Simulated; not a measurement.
PBE against B3LYP (VWN5) for Cl3HHfO (SMILES [OH][Hf]([Cl])([Cl])[Cl]), multiplicity 1. Each level is taken at its own relaxed geometries (where no basis is named, def2-TZVP with def2 ECPs; DFT functionals carry a dispersion term only where D3 is named).

The structure compared is the lowest at B3LYP (VWN5) among those that both levels reach and that pass the checks made (modes over 15 cm⁻¹, clear bonding, no singlet with degenerate open orbitals and, where defined, T1 under 0.022 for singlets or 0.03 for open shells and <S²> within 0.1 of the pure value). Its geometry at B3LYP (VWN5):

```xyz
6

O      1.4480     0.1541     0.3229
Hf    -0.3914    -0.0417    -0.0873
Cl    -0.6896    -1.9662    -1.4130
Cl    -1.6135    -0.2583     1.9152
Cl    -1.1291     1.8592    -1.2675
H      2.3756     0.2529     0.5297
```
Charge 0, spin multiplicity 1.

```
quantity                                 PBE  B3LYP (VWN5)  PBE − B3LYP (VWN5)
-------------------------------------  -----  ------------  ------------------
mean Cl–Hf bond (Å)                    2.349         2.356              -0.007
mean O–H bond (Å)                      0.963         0.956              +0.007
mean O–Hf bond (Å)                     1.896         1.895              +0.002
highest mode (cm⁻¹)                     3858          3944                 -86
harmonic zero-point energy (kcal/mol)   9.49          9.82               -0.33
```

The ab initio and DFT runs are restricted. Only some starts were tried; other isomers or loose complexes may lie lower. Modes are matched by rank, not by symmetry. 

B3LYP (VWN5) is itself an approximate functional, so these are differences between two approximations. Differences are taken before rounding.
Like structures have the same bonds, angles within 12° and torsions within 30°; open shells and d-metal species must also agree within 0.045 Å and 12 % in the top mode, and such a diatomic may not be both longer by over 0.015 Å and stiffer by over 3 % at one level, to screen out the grossest mismatches of electronic state.
Spin–orbit coupling is left out, which matters for heavy atoms.
Bonds are judged by distance (1.2 times the sum of covalent radii, 1.32 for bridging hydrogen, 1.5 where pieces are held stiffly; atoms across a flat four-ring of two O, N, S or halogen bridges, and doubly bridged s-block atoms, are not joined).
